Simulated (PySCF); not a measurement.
# ZnAt⁺: input and log

State: ¹Σ⁺ (singlet), closed shell.

An equivalent input (the run itself took its basis sets from the Basis Set Exchange, started from a PBE0 density and held the occupation σ 11α 11β, πx 6α 6β, πy 6α 6β, δx 2α 2β, δy 2α 2β):

```python
from pyscf import gto, dft
mol = gto.M(atom='Zn 0 0 0; At 0 0 2.487', basis={'Zn': 'def2-SVP', 'At': 'def2-SVP'}, ecp={'At': 'def2-SVP'},
            charge=1, spin=0, verbose=4, symmetry='C2v')
mf = dft.UKS(mol, xc='MN15')
mf.grids.atom_grid = (80, 434)
mf.grids.prune = dft.gen_grid.treutler_prune
mf.irrep_nelec = {'A1': (13, 13), 'A2': (2, 2), 'B1': (6, 6), 'B2': (6, 6)}
mf.conv_tol = 1e-9
mf.max_cycle = 60
mf.diis_space = 10
mf.kernel()
```

The log (some set-up lines and the per-cycle HOMO/LUMO lines removed):

```
******** <class 'pyscf.dft.uks_symm.SymAdaptedUKS'> ********
method = SymAdaptedUKS
damping factor = 0
level_shift factor = 0
DIIS = <class 'pyscf.scf.diis.CDIIS'>
diis_start_cycle = 1
diis_space = 10
diis_damp = 0
SCF conv_tol = 1e-09
SCF conv_tol_grad = None
SCF max_cycles = 60
number electrons alpha = 27  beta = 27
Set gradient conv threshold to 3.16228e-05
init E= -2041.0520293368
cycle= 1 E= -2041.05880511477  delta_E= -0.00678  |g|= 0.058  |ddm|= 0.221
cycle= 2 E= -2041.05860045674  delta_E= 0.000205  |g|= 0.0656  |ddm|= 0.0878
cycle= 3 E= -2041.05958871587  delta_E= -0.000988  |g|= 0.00637  |ddm|= 0.0365
cycle= 4 E= -2041.0596004447  delta_E= -1.17e-05  |g|= 0.0018  |ddm|= 0.0107
cycle= 5 E= -2041.05960274682  delta_E= -2.3e-06  |g|= 0.000305  |ddm|= 0.00457
cycle= 6 E= -2041.05960283411  delta_E= -8.73e-08  |g|= 7.2e-05  |ddm|= 0.000655
cycle= 7 E= -2041.05960283739  delta_E= -3.29e-09  |g|= 7.61e-06  |ddm|= 0.000134
cycle= 8 E= -2041.05960283748  delta_E= -9.19e-11  |g|= 2.1e-06  |ddm|= 2.75e-05
Extra cycle  E= -2041.05960283749  delta_E= -6.82e-12  |g|= 6.93e-07  |ddm|= 7.86e-06
converged SCF energy = -2041.05960283749  <S^2> = -1.4210855e-14  2S+1 = 1
```

Repeating this along the bond gives Re = 2.471 Å and ωe = 243 cm⁻¹.

A point of this curve took 1.7 CPU seconds beside 0.51 for the integrals (shared host).

These are scalar-relativistic numbers at best; spin–orbit coupling would shift them, the dissociation energy most.
